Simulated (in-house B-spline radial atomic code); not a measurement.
**Cm+: [Rn] 5f7 7s2**

Method: Dirac-Kohn-Sham LC-wPBE, spherical fractional occupations, exact exchange averaged over the configuration, Fermi nucleus of rms radius 5.81532 fm. Calculated with a B-spline radial code for spherical atoms.

Effective charges: Z_r = [3n² - l(l+1)]/(2<r>) from the radius, Z_e = n√(-2ε) from the energy, and Slater's rules. Values are occupation-weighted means over j. An effective charge above Z reflects the relativistic contraction of the inner shells.

```csv
shell,electrons,ε (eV),<r> (bohr),Z_r,Z_e,Slater
1s,2,-128380,0.01281,117.10,97.14,95.70
2s,2,-24385,0.0529,113.42,84.67,91.85
2p,6,-20419,0.04974,100.53,77.48,91.85
3s,2,-6252.6,0.138,97.84,64.31,84.75
3p,6,-5141.9,0.1421,87.96,58.32,84.75
3d,10,-4047.5,0.1312,80.06,51.74,74.85
4s,2,-1645.2,0.2987,80.35,43.99,68.25
4p,6,-1276.7,0.3211,71.62,38.75,68.25
4d,10,-872.11,0.3352,62.64,32.02,56.85
4f,14,-481.01,0.328,54.87,23.78,45.45
5s,2,-384.94,0.6145,61.02,26.60,38.35
5p,6,-266.92,0.6888,52.99,22.15,38.35
5d,10,-133.78,0.8072,42.74,15.68,24.85
6s,2,-69.24,1.354,39.89,13.54,12.30
6p,6,-39.437,1.664,31.86,10.22,12.30
5f,7,-19.154,1.214,25.96,5.93,15.90
7s,2,-13.026,3.49,21.06,6.85,3.85
```

The least bound orbital is 7s1/2 at -13.03 eV, and it is also the most diffuse (<r> = 3.49 bohr). The part-filled 5f shell lies below the filled 7s shell in orbital energy.

Spin-orbit splittings of the orbital energies (j = l + 1/2 above j = l - 1/2 when positive): 2p 4739 eV, 3p 1104 eV, 3d 218.4 eV, 4p 293.9 eV, 4d 53.27 eV, 4f 14.39 eV, 5p 72.99 eV, 5d 10.92 eV, 6p 12.29 eV, 5f 1.413 eV.

For the 1s electron the small component carries 14.1 % of the norm, the zero-frequency Breit interaction raises the level by 594.2 eV, self-energy by 417.8 eV, and vacuum polarisation lowers it by 111.1 eV.

The density falls to 0.001 bohr⁻³ at 4.821 bohr; Σ<r²> = 78.601 bohr² gives, by the non-relativistic formula and without the paramagnetism of open shells, a Langevin diamagnetic susceptibility of -62.25×10⁻⁶ cm³/mol.

Cost: the run behind this needed 38 s of wall time on one thread (processor not recorded).
